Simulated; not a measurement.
Reactions of `[Cl][SnH]([Cl])[SeH]`.

Gas-phase electronic energies from the program, PBE0-D4/def2-TZVP geometries. CCSD(T)/CBS adds triple-zeta CCSD(T) − MP2 to the extrapolated MP2 energy (def2 sets, frozen cores). This one scheme is used for every species. DFT in def2-TZVPP. Elements past krypton have def2 core potentials. For Br, Se, Sn outer-core shells are correlated without core-valence functions, which leaves a few kJ/mol of doubt a bond. Scalar relativity is left out up to krypton. Each species was taken in one conformer, which may not be the lowest.

```
                                                                           reaction  ωB97X-V (kJ/mol)
                        `[Cl][SnH]([Cl])[SeH]` + HCl → `[Cl][SnH]([Cl])[Cl]` + H₂Se               -10
                   `[Cl][SnH]([Cl])[SeH]` + `OPO` → `OP(O)[SeH]` + `[Cl][SnH2][Cl]`                51
                        `[Cl][SnH]([Cl])[SeH]` + HBr → `[Cl][SnH]([Cl])[Br]` + H₂Se               -23
`[Cl][SnH]([Cl])[SeH]` + `CO[SiH](Cl)Cl` → `CO[Si](Cl)(Cl)[SeH]` + `[Cl][SnH2][Cl]`                21
           `[Cl][SnH]([Cl])[SeH]` + `OP[SiH3]` → `OP[SiH2][SeH]` + `[Cl][SnH2][Cl]`                13
```

(1) Give the CCSD(T)/CBS values in the same order. (An estimate is asked.)

Largest T1 diagnostic: 0.013, for `OP[SiH3]`.

## Answers

(1) Computed: -3, 56, -19, 27, 19 kJ/mol.

Wall-clock times of runs on species here: PBE0-D4/def2-TZVP vibrational analysis (12 runs), 1.5 s to 2.3 min each. They ran on 2 to 4 threads of various AMD EPYC, Arm Neoverse and Intel Xeon processors (where recorded), plus one NVIDIA H100 GPU for one of the runs. Some shared hosts and GPUs; development build.
